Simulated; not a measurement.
Isolated molecules relaxed with PBE0-D4/def2-TZVP; ΔE leaves out vibrations. CCSD(T)/CBS is the MP2 limit (def2-TZVPP, def2-QZVPP) plus CCSD(T) − MP2 in def2-TZVPP, frozen cores. This one scheme is used for every species. DFT in def2-TZVPP. B3LYP here is the variant with VWN-RPA as its local correlation; programs differ in this. For Se outer-core shells are correlated without core-valence functions, which leaves a few kJ/mol of doubt a bond. Scalar relativity is left out up to krypton. One conformer a species, not always the lowest.

Consider the ligand exchange at the Si–C bond: `C[SiH](N)C=N` + H₂Se → `C[SiH](N)[SeH]` + `C=N`.

`C[SiH](N)C=N`:

```xyz
13

C     1.583    0.353   -0.706
Si    0.230    0.004    0.529
N    -0.358   -1.595    0.292
C    -1.229    1.180    0.258
N    -2.358    0.810   -0.193
H     1.899    1.397   -0.642
H     1.232    0.173   -1.725
H     2.459   -0.274   -0.523
H     0.726    0.224    1.920
H    -0.810   -2.107    1.030
H     0.096   -2.214   -0.358
H    -1.130    2.250    0.488
H    -2.339   -0.201   -0.371
```

H₂Se:

```xyz
3

Se   -0.481   -0.474    0.111
H     0.983   -0.456    0.203
H    -0.501    0.930   -0.314
```

`C[SiH](N)[SeH]`:

Cartesian coordinates in Å:
```
C 0.353 -0.642 -1.316
Si -0.151 -0.103 0.392
N -1.022 1.362 0.244
Se 1.618 0.394 1.758
H 0.961 0.125 -1.801
H -0.525 -0.838 -1.938
H 0.940 -1.561 -1.264
H -0.864 -1.224 1.071
H -1.572 1.558 -0.576
H -1.348 1.866 1.051
H 1.608 -0.936 2.378
```

`C=N`:

Cartesian coordinates in Å:
```
C 0.043 -0.306 -0.239
N 0.495 0.609 0.501
H -1.021 -0.489 -0.429
H 0.746 -0.977 -0.736
H -0.262 1.163 0.903
```

```tsv
level	ΔE (kcal/mol)	difference from CCSD(T)/CBS
B3LYP-D4	-17.0	1.1
ωB97X-V	-17.0	1.1
ωB97M-V	-17.0	1.1
r2SCAN	-17.5	0.6
PBE0	-17.7	0.4
B3LYP	-16.9	1.2
HF/def2-TZVPP	-18.8	-0.7
MP2/def2-TZVPP	-18.6	-0.5
CCSD/def2-TZVPP	-17.4	0.7
MP2/CBS(def2)	-19.5	-1.4
CCSD(T)/CBS	-18.1	0
```

Largest T1 diagnostic among the species: 0.012.

From PBE to PBE0 (25 % exact exchange), in def2-TZVPP and without D4, ΔE moves by −0.9 kcal/mol.

CCSD(T)/CBS has its own doubt, a few kJ/mol and more with outer-core shells, so smaller differences from it don't rank the levels.

Wall times of runs on species here (3 to 13 atoms): PBE0-D4/def2-TZVPP single point (4 runs), 0.56 to 3.1 s each; B97M-V/def2-TZVPP single point (3 runs), 2.3 to 8.5 s each; wB97M-V/def2-TZVPP single point (4 runs), 1.8 to 12 s each; PBE0-D4/def2-TZVP vibrational analysis (3 runs), 4.5 s to 2.8 min each; PBE0-D4/def2-TZVP relaxation (4 runs), 3.7 to 71 s each; CCSD(T)/def2-TZVPP single point (4 runs), 1.4 s to 3.3 min each. They ran on 2 to 4 threads of AMD EPYC 7R13 or Arm Neoverse V2 (where recorded). Some hosts were shared with other jobs. The program was a development build.
